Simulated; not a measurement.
C₂H₇KN (charge +1), closed shell: a pair in one relaxed arrangement.

in.yaml

```yaml
crystal:
  periodic: [false, false, false]
  atoms:
    - {symbol: K, position_ang: [-1.117531, 0.128833, -3.105143]}
    - {symbol: C, position_ang: [-0.132621, 1.172573, 0.338396]}
    - {symbol: N, position_ang: [0.232587, -0.056005, 0.978126]}
    - {symbol: C, position_ang: [0.175451, -1.208189, 0.128869]}
    - {symbol: H, position_ang: [0.011848, 2.017060, 1.012381]}
    - {symbol: H, position_ang: [-1.201053, 1.156413, 0.083376]}
    - {symbol: H, position_ang: [0.452781, 1.390820, -0.582930]}
    - {symbol: H, position_ang: [1.126478, 0.018813, 1.442312]}
    - {symbol: H, position_ang: [-0.867811, -1.418881, -0.143262]}
    - {symbol: H, position_ang: [0.543504, -2.091606, 0.650784]}
    - {symbol: H, position_ang: [0.776367, -1.109832, -0.803009]}
basis:
  gaussian: {orbitals: "def2-QZVPPD.json"}
total_charge: 1
correlation: {method: mp2}
```

The basis file named in the input lies beside it (Basis Set Exchange, JSON).

Run by:

```bash
dft run in.yaml --threads 4 --pin off --events-out ev --progress --plain --max-ram 9574MiB
```

Output of the program:

```
Functional definition: HF
  name "HF"
  cite "Fock, Z. Phys. 61, 126 (1930) doi:10.1007/BF01340294"
  parent pbe
  exchange = exact_x
  correlation = 0
2841 factors; integrals over basis functions are off by at most 8.8e-4 eV
mean field evaluation 1: about -19946.8999 eV, gradient 5.9e1 eV
mean field evaluation 2: about -19946.9743 eV, gradient 5.9e1 eV
mean field evaluation 4: about -19954.7677 eV, gradient 4.4e0 eV
mean field evaluation 8: about -19954.8319 eV, gradient 5.6e-2 eV
mean field -19954.83187899 eV, -733.3265456819 hartree, gradient 2.6e-6 eV, S^2 0.000000; 0 other end points of the search recorded, 0 dependent functions left out
8 core orbitals not correlated: weight in the atoms' cores, before any rotation towards them, 1.000 or more for the frozen orbitals, at most 0.000 for the correlated occupied ones
reference -19954.83187899 eV, -733.3265456819 hartree; 14, 14 occupied and 468, 468 virtual orbitals, 2841 factors
second order -22.18105453 eV of doubles, -0.00000000 eV of singles
Total energy: -19977.01293351 eV, -734.1416844009 hartree
```

The lines “mean field evaluation” count trial sets of orbitals through the whole run, from several starts and some on an approximate energy, so they need not fall steadily or lie above the final value.

Hardware: 4 CPU threads of an Arm Neoverse V1, shared host. Wall time 25 s; peak host memory 2.5 GiB.
